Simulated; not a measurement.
The holmium ion Ho3+, configuration [Xe] 4f10. Method: scalar-relativistic Kohn-Sham, SOGGA, spin-polarised, spherical densities, finite nucleus; open shells are filled with parallel spins first (spin-orbit coupling, left out, can overturn this in heavy ions); Fermi nuclear charge, rms radius 5.2022 fm; computed with a radial shooting solver on a logarithmic mesh with Libxc functionals.

Normalised radial functions P(r) = r R(r), r in bohr:

```
   r/bohr * 4d down, o 5p up, + 4f down (the largest magnitude, 1.44, reaches the edge; | marks zero, & curves that meet)
 0.001547                             &
 0.001786                             &
 0.002063                             &
 0.002383                             &
 0.002752                             &
 0.003204                             &
   0.0037                             &
 0.004273                             &
 0.004934                             &
 0.005699                             &
 0.006581                             &o
 0.007662                             &o
 0.008849                             &o
  0.01022                             &o
   0.0118                             &o
  0.01363                             & o
  0.01574                             & o
  0.01818                             +*o
  0.02116                             +* o
  0.02444                             +* o
  0.02823                             + * o
   0.0326                             + * o
  0.03765                             +  *o
  0.04348                             +   &
  0.05062                             +   o*
  0.05845                             +   o  *
  0.06751                             |+ o    *
  0.07796                             |+o       *
  0.09004                             o+          *
    0.104                           o | +           *
   0.1211                         o   |  +           *
   0.1398                        o    |   +          *
   0.1615                       o     |     +       *
   0.1865                       o     |       +  *
   0.2153                         o   |      *  +
   0.2487                            o*           +
   0.2895                      *      |  o           +
   0.3344              *              |     o          +
   0.3862        *                    |        o         +
    0.446    *                        |        o           +
    0.515  *                          |       o            +
   0.5948   *                         |   o                +
   0.6869      *                    o |                   +
   0.7997           *         o       |                 +
   0.9236                &            |               +
    1.067            o       *        |            +
    1.232           o            *    |          +
    1.423            o             *  |        +
    1.643              o             *|      +
    1.913                 o          *|    +
    2.209                     o       *  +
    2.551                        o    * +
    2.946                          o  *+
    3.402                           o *+
    3.929                            o&
    4.574                             &
    5.283                             &
    6.101                             &
    7.046                             &
```

4d down: eigenvalue -189.83 eV, 1 radial node at r = 0.250 bohr, <r> = 0.595 bohr, 90 % of the charge inside 0.895 bohr. 5p up: eigenvalue -55.015 eV, 3 radial nodes at r = 0.0894, 0.262, 0.658 bohr, <r> = 1.45 bohr, 90 % of the charge inside 2.11 bohr. 4f down: eigenvalue -33.210 eV, 0 radial nodes, <r> = 0.798 bohr, 90 % of the charge inside 1.37 bohr.

The calculation behind this needed 0.31 s of wall time on one thread (processor not recorded).
